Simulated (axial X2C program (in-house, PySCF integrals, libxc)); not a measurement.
Curves of OPaO⁻ from open-shell CI on f(δφ)1 s1 f(π)0

Calculated with an in-house all-electron X2C program for linear molecules (integrals from PySCF): two-component X2C with atomic mean-field Coulomb and Gaunt terms, basis O dyall-v2z, Pa dyall-v2z (cores contracted in-house). Orbitals come from Hartree–Fock averaged over the configuration Pa f(δφ)1 s1 f(π)0; CI then distributes these electrons over the f(δφ), s, f(π) shells of Pa.

Scan along the symmetric stretch (R is each bond); masses O 15.995 u, Pa 231.036 u, O 15.995 u. Energies in cm⁻¹ from the lowest point; levels are followed by energy order within each Ω. Lowest level at 1.921 Å: 100% f(δφ)1 s1.

```tsv
R (Å)	(1)Ω=2	(1)Ω=3	(1)Ω=1	(2)Ω=2	(1)Ω=4	(2)Ω=3	(3)Ω=3	(3)Ω=2
1.787	5887	6182	6962	7212	10181	10412	10810	10776
1.854	1538	1876	3301	3563	5866	6359	6964	7188
1.921	0	376	2348	2617	4377	4944	6043	6325
1.998	1035	1450	3911	4186	5473	6102	7682	8000
2.075	4473	4924	7730	8006	8971	9656	11587	11929
2.161	10513	10998	14043	14312	15073	15815	17997	18360
2.267	20258	20780	23956	24210	24885	25691	28027	28407
```

(1) Fit the curves (1)Ω=2, (1)Ω=3, (1)Ω=1, (2)Ω=2, (1)Ω=4, (2)Ω=3, (3)Ω=3, (3)Ω=2 near their minima.

There is no dynamic correlation: spin–orbit spacings and, for f shells, spacings inside one term are the most reliable numbers, splittings between terms come out too wide, and energies between configurations are not reliable, so the lowest level need not be the ground state of the molecule. At most 6 roots were kept for each Ω > 0 (twice that for Ω = 0) within 3.5 eV of the lowest, so higher up levels can be missing between those listed; levels with Ω > 0 are doubly degenerate and listed once, Ω = 0 levels singly. States that fill the shells left empty in the average are placed too high. For an anion, levels above electron detachment are held by the basis set. The molecule was held linear; bending was not examined.

## Answers

(1) From the open-shell CI curves, Te from the lowest:

```csv
level,Te (cm⁻¹),Re (Å),ωe (cm⁻¹)
(1)Ω=2,0,1.930,722.0
(1)Ω=3,381,1.929,722.5
(1)Ω=1,2360,1.915,720.2
(2)Ω=2,2628,1.914,720.2
(1)Ω=4,4384,1.929,724.2
(2)Ω=3,4958,1.927,723.9
(3)Ω=3,6046,1.913,728.8
(3)Ω=2,6326,1.912,724.8
```

Without dynamic correlation distances can be off by several hundredths of an Å (long for ionic bonds, short for multiple bonds) and the wavenumbers are rough.

Cost: 9 timed runs behind this (inputs of 3 atoms) took 1.9 to 42 s of wall time each (median 2.3 s), on one thread of Arm Neoverse V2. The hosts were shared with other jobs, which can slow a run.
